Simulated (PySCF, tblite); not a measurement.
C5H13PSi.
Geometry (GFN2-xTB, Å), atoms numbered from 1 in this order:
```
atom  x, y, z in Å
C1    -1.421    1.913   -0.013
P2    -0.450    0.721   -1.051
C3    -1.465   -0.820   -0.749
C4    -0.969   -1.445    0.550
C5     0.545   -1.270    0.544
C6     0.824    0.198    0.232
Si7    2.578    0.536   -0.420
H8    -0.808    2.794    0.169
H9    -2.308    2.218   -0.567
H10   -1.718    1.473    0.938
H11   -1.285   -1.502   -1.585
H12   -2.529   -0.581   -0.734
H13   -1.394   -0.921    1.409
H14   -1.256   -2.496    0.619
H15    0.973   -1.908   -0.234
H16    0.992   -1.556    1.498
H17    0.640    0.797    1.130
H18    2.733    1.978   -0.613
H19    2.755   -0.174   -1.687
H20    3.556    0.054    0.561
```

Jobs on this species (20 atoms, 72 electrons) with PySCF (density fitting). Hardware: Arm Neoverse V1, one thread, shared host. Times come from a shared host and carry two figures at best.

```
level and settings                                                             work  basis functions  SCF cycles  wall time
     PBE0/pcSseg-1  shieldings, ring-centre shieldings, charges and field gradients              198           ?          ?
```

**Question.** Fill in the missing figures.

**Answer.** 
- PBE0/pcSseg-1; shieldings, ring-centre shieldings, charges and field gradients: 40 s, 14 SCF cycles
